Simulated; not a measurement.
Question: These are the eigenvalues of the occupied orbitals of an atom or ion with whole-number occupations (Ry). All-electron calculation, Dirac Kohn-Sham, exchange-only PBE, spin-unpolarised, spherical densities, finite nucleus; Fermi nuclear charge, rms radius of each element as measured or else 0.836 A^(1/3) + 0.57 fm. Program: a radial shooting solver on a logarithmic mesh with Libxc functionals.

| orbital | eigenvalue |
|---|---|
| 1s1/2 | -14767.19 |
| 2s1/2 | -3026.770 |
| 2p1/2 | -2956.874 |
| 2p3/2 | -2073.897 |
| 3s1/2 | -814.1316 |
| 3p1/2 | -778.2606 |
| 3p3/2 | -564.1465 |
| 3d3/2 | -506.3407 |
| 3d5/2 | -470.6296 |
| 4s1/2 | -234.4012 |
| 4p1/2 | -216.4602 |
| 4p3/2 | -155.1119 |
| 4d3/2 | -126.8867 |
| 4d5/2 | -117.1818 |
| 4f5/2 | -80.19011 |
| 4f7/2 | -77.31815 |
| 5s1/2 | -61.70188 |
| 5p1/2 | -53.54885 |
| 5p3/2 | -35.76173 |
| 5d3/2 | -23.80647 |
| 5d5/2 | -21.32111 |
| 6s1/2 | -11.53074 |
| 6p1/2 | -8.50864 |
| 5f5/2 | -7.14392 |
| 5f7/2 | -6.60228 |
| 6p3/2 | -4.64789 |
| 6d3/2 | -1.17823 |
| 7s1/2 | -0.90197 |
| 6d5/2 | -0.86591 |
| 7p1/2 | -0.30673 |

Which element is it, and in what charge state? The configuration may be excited. Open shells, if any, fill j = l - 1/2 first.

Answer: Z = 114, flerovium, charge 0: Fl in [Rn] 5f14 6d10 7s2 7p2. The list shows which subshells hold electrons but not how many an open one holds; the 1s level, -7383.6 hartree, gives Z - s = 121.5 by -(Z - s)^2/2, which with screening and relativity narrows Z to a few neighbours, and the depths of the outer levels then fix element, charge and occupations together.

Timing: the run behind this took 0.31 s of wall time on one thread (processor not recorded).
